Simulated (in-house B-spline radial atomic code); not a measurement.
A radial electron density 4πr²n(r) was computed for an atom or ion in its tabulated ground configuration with an all-electron radial atomic-structure program (B-spline basis); method: Dirac-Hartree-Fock, average of configuration. Columns: r (bohr), 4πr²n(r) (electrons per bohr), bar.

```
0.000198    4.448 #
0.000251    6.314 #
0.000317      8.8 ##
0.000402    12.19 ###
0.000508    16.64 ####
0.000643    22.54 #####
0.000814    30.22 #######
 0.00103    40.03 #########
  0.0013    52.18 ###########
 0.00165    67.35 ###############
 0.00209    85.03 ###################
 0.00265    104.9 #######################
 0.00335    125.2 ############################
 0.00424    144.2 ################################
 0.00536    158.7 ###################################
 0.00679      166 #####################################
 0.00859    164.3 ####################################
  0.0109    155.1 ##################################
  0.0138    145.4 ################################
  0.0174    144.7 ################################
  0.0221    159.6 ###################################
  0.0279    184.1 #########################################
  0.0353    199.7 ############################################
  0.0447    190.5 ##########################################
  0.0566      168 #####################################
  0.0717    166.8 #####################################
  0.0907    191.4 ##########################################
   0.115    193.4 ###########################################
   0.145    153.3 ##################################
   0.184    129.7 #############################
   0.233    147.2 ################################
   0.295      135 ##############################
   0.373    82.79 ##################
   0.472    54.65 ############
   0.598    52.98 ############
   0.756     43.8 ##########
   0.957    29.26 ######
    1.21     18.7 ####
    1.53    10.86 ##
    1.94    5.012 #
    2.46    1.872 
    3.11   0.7278 
    3.94   0.3453 
    4.98   0.1468 
    6.31  0.03863 
    7.98 0.005262 
    10.1 0.0003046 
    12.8 5.921e-06
```

Problem. Which atom or ion is it?
A. Rf2+
B. Md
C. Md+
D. No+

Solution. C. The area under the curve, ∫4πr²n dr = ∫r·4πr²n d(ln r) on this logarithmic grid, is 100 electrons, which only this option has. The configuration is [Rn] 5f13 7s1.

Run time: a run of the calculation behind this took 2.1 s of wall time on one thread (processor not recorded).
